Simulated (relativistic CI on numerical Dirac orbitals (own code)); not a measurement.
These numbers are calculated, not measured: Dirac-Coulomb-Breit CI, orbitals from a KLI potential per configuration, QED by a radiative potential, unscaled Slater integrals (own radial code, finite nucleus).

The strongest absorption lines from the ground level of an ion, among the configurations computed and to levels below about 1130 eV (vacuum wavelength in Å, gf): 17.822 (0.00042), 21.644 (0.0012), 28.747 (1.9), 34.625 (0.63).

Problem. Which ion is it?
A. Tl49+
B. Rn56+
C. Cm64+
D. Rn54+

Solution. D. Rn54+ has 32 electrons and the ground level 4s²4p² ³P0; the strongest line goes to 4s²4p4d ³D°1. The pattern of lines fixes the number of electrons, and along that sequence the line energies rise steadily with the charge (about as its square where n changes within one kind of shell, about linearly where n is kept but much faster in heavy ions where fine structure, which grows about as Z⁴, sets the gap, and irregularly where shells cross), which fixes Z. Configurations outside the model, such as inner-shell arrays, can give stronger lines. At this charge energies of transitions that change n are usually good to better than 1 %, and those within a shell (Δn = 0) to a few per cent.

LS names give the leading component of a level, which can be under half, so a name can repeat, a term be missing and a line seem to break the LS rules.

The run behind this took 1.3 s on one thread (processor not recorded).
